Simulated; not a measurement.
Reactions of C₃H₉NSi, SMILES `C=C[SiH2]CN`.

Gas-phase electronic energies from the program, PBE0-D4/def2-TZVP geometries. CCSD(T)/CBS adds triple-zeta CCSD(T) − MP2 to the extrapolated MP2 energy (def2 sets, frozen cores). This one scheme is used for every species. DFT in def2-TZVPP. For As, Ge outer-core shells are correlated without core-valence functions, which leaves a few kJ/mol of doubt a bond. Scalar relativity is left out up to krypton. Each species was taken in one conformer, which may not be the lowest.

```csv
reaction,MP2/CBS(def2) (kJ/mol),CCSD/CBS(def2) (kJ/mol),ωB97X-V (kJ/mol)
`C=C[SiH2]CN` + `[SiH3]S` → `NC[SiH2]S[SiH3]` + `C=C`,-78,-71,-70
`C=C[SiH2]CN` + `COC(C)C` → `CO[SiH2]CN` + `C=CC(C)C`,-137,-131,-125
`C=C[SiH2]CN` + `OCc1ccccc1` → `C=COCc1ccccc1` + `NC[SiH3]`,57,54,45
`C=C[SiH2]CN` + `[SiH3]CS` → `C=CSC[SiH3]` + `NC[SiH3]`,25,31,27
`C=C[SiH2]CN` + `[AsH3]` → `C=C[SiH2][AsH2]` + CH₃NH₂,-54,-50,-46
`C=C[SiH2]CN` + `NC(=O)S` → `C=C[SiH2]C(=O)S` + `NCN`,58,56,61
`C=C[SiH2]CN` + `F[SiH2][O][GeH3]` → `C=C[SiH2]O[SiH2]F` + `N[CH2][GeH3]`,-70,-71,-62
`C=C[SiH2]CN` + `C#CCC(=O)O` → `C#C[SiH2]CN` + `C=CCC(=O)O`,-47,-47,-44
`C=C[SiH2]CN` + `S[SiH2][SiH2][GeH3]` → `C=C[SiH2][SiH2]S` + `NC[SiH2][GeH3]`,1,3,3
`C=C[SiH2]CN` + `F[SiH2][SiH](Cl)Cl` → `C=C[SiH2][SiH2]F` + `NC[SiH](Cl)Cl`,-22,-21,-22
```

(1) Give the CCSD(T)/CBS values in the same order. (Best estimate.)

Largest T1 diagnostic: 0.016, for `C=C[SiH2]C(=O)S`.

Answers

(1) The calculation gave: -73, -129, 54, 29, -50, 53, -69, -47, 3, -21 kJ/mol.

Wall times of runs on species here (4 to 20 atoms): PBE0-D4/def2-TZVPP single point (30 runs), 0.35 to 7.5 s each on 2 to 6 threads, plus one NVIDIA H100 GPU for 4 of the runs; PBE0-D4/def2-TZVP vibrational analysis (18 runs), 4.7 s to 9 min each on 2 to 4 threads, plus one NVIDIA H100 GPU for 2 of the runs. They ran on various AMD EPYC, Arm Neoverse and Intel Xeon processors (where recorded). Some hosts and some GPUs were shared with other jobs. The program was a development build.
